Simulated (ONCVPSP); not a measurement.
Configuration tests for Th (ONCV)

ONCVPSP 4.0.1 input, shortened (lines: element, Z, core and valence counts, functional; n l f; lmax; l rc ep ncon nbas qcut; lloc lpopt rc5 dvloc0; l nproj debl; icmod fcfact rcfact), PBEsol, fully relativistic:

```
  Th 90.00   13    4  -116133      upf
    1    0    2.00
    2    0    2.00
    2    1    6.00
    3    0    2.00
    3    1    6.00
    3    2   10.00
    4    0    2.00
    4    1    6.00
    4    2   10.00
    4    3   14.00
    5    0    2.00
    5    1    6.00
    5    2   10.00
    6    0    2.00
    6    1    6.00
    6    2    2.00
    7    0    1.00
    3
    0    2.45    0.00    5    9    5.00
    1    2.20    0.00    4    8    3.40
    2    2.65    0.00    4    9    3.20
    3    2.60    0.21    4    7    3.70
    4    5    2.00    0.00
    0    2    1.90
    1    2    2.60
    2    3    0.50
    3    2    1.00
    1    0.45    0.00
```

Open shells are filled in proportion to 2j + 1.

In the f channel the program set the typed energies aside and used -0.346, 0.654 Ha (j = l + 1/2; the other j can differ).

Energies are relative to the spin-unpolarised reference configuration 6s2 6p6 6d2 7s1; without spin polarisation the order of configurations can differ from experiment.

| valence configuration | charge | ΔE all-electron (eV) | error AE − PS (meV) |
| --- | --- | --- | --- |
| 6s2 6p6 6d2 7s2 | 0 | -6.933 | -1.2 |
| 6s2 6p6 6d2 7s0 | +2 | 12.198 | -2.1 |

Problem. What are ΔE and the potential's error for 6s2 6p6 6d1 7s0?

Solution. ΔE = 30.964 eV all-electron; the error (AE − PS) is +1.4 meV.

Problem. What are ΔE and the potential's error for 6s2 6p6 6d1 7s2?

Solution. ΔE = -0.716 eV all-electron; the error (AE − PS) is -7.9 meV.

Note: no bound ghost flagged; GHOST(+) flagged for s at 72.4 eV, p3/2 at 137.4 eV.

Time and hardware: the ONCVPSP run behind this needed 8.3 s (wall time) on one thread (processor not recorded).
